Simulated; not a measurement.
`ClC1B[SiH2][SiH2]1` → B• + C• + Cl• + 6 H• + 2 Si•  (atomization)

Calculated with an electronic-structure code (gas phase, PBE0-D4/def2-TZVP geometries, no zero-point term in ΔE). CBS: MP2 limit from def2 TZ/QZ plus the TZ coupled-cluster correction, frozen cores. This one scheme is used for every species, atoms too. DFT in def2-TZVPP. B3LYP here is the variant with VWN-RPA as its local correlation; programs differ in this. HSE06 is defined as in plane-wave codes. Open shells (•) are unrestricted, without spin–orbit coupling. Spin–orbit coupling would lower the free atoms: a little for B, C, Cl, Si.

| level | ΔE (kcal/mol) | difference from CCSD(T)/CBS |
| --- | --- | --- |
| PBE-D4 | 864.3 | 16.0 |
| PBE0-D4 | 856.3 | 8.0 |
| B3LYP-D4 | 848.0 | -0.3 |
| r2SCAN0-D4 | 850.1 | 1.8 |
| HSE06-D4 | 856.8 | 8.5 |
| ωB97X-V | 857.1 | 8.8 |
| ωB97M-V | 853.8 | 5.5 |
| PBE0 | 849.9 | 1.6 |
| B3LYP | 835.8 | -12.5 |
| r2SCANh | 853.6 | 5.3 |
| r2SCAN0 | 848.0 | -0.3 |
| BHLYP | 822.3 | -26.0 |
| LC-ωPBE | 846.1 | -2.2 |
| MP2/def2-SVP | 802.4 | -45.9 |
| SCS-MP2/def2-QZVPP | 846.0 | -2.3 |
| CCSD/CBS(def2) | 834.6 | -13.7 |
| CCSD(T)/CBS | 848.3 | 0 |

**Question.** What do rigid-rotor, harmonic-oscillator terms from PBE0-D4/def2-TZVP frequencies (298.15 K, 1 bar) make of the CCSD(T)/CBS value? (Best estimate.)

**Answer.** The program gave: ΔZPE = -40.0 kcal/mol, ΔH = +819.3 kcal/mol, ΔS = 1151 J/(mol·K), ΔG = +737.3 kcal/mol. Open shells count their whole term as degenerate.

Largest T1 diagnostic among the species: 0.015.

From PBE to PBE0 (25 % exact exchange), in def2-TZVPP and without D4, ΔE moves by −6.9 kcal/mol: exact exchange takes away binding that semilocal exchange gives to molecules. The D4 term adds +12.2 kcal/mol with B3LYP and +6.4 kcal/mol with PBE0; it sums over pairs of atoms, weighted by their polarisabilities, and B3LYP, whose exchange is more repulsive, gets the larger term. In def2-TZVPP, CCSD(T) changes the Hartree–Fock value by +195.4 kcal/mol (the triples alone add +13.7 kcal/mol) and MP2 changes it by +204.7 kcal/mol; breaking electron pairs costs correlation energy, which Hartree–Fock lacks.

For atomizations the MP2-based limit and the directly extrapolated one differ by several kJ/mol either way, and by 10 to 25 for some Ge, Se and Sn compounds, so smaller differences from it don't rank the levels.

Wall-clock times of runs on species here (11 atoms): PBE-D4/def2-TZVPP single point, 3.6 s; PBE0-D4/def2-TZVPP single point, 5.5 s; r2SCAN0-D4/def2-TZVPP single point, 8.5 s; B97M-V/def2-TZVPP single point, 15 s; PBE0-D4/def2-TZVP relaxation, 69 s; PBE0-D4/def2-TZVP vibrational analysis, 3.8 min. They ran on 4 threads of Arm Neoverse V1 (where recorded). Some hosts were shared, and the program was a development build.
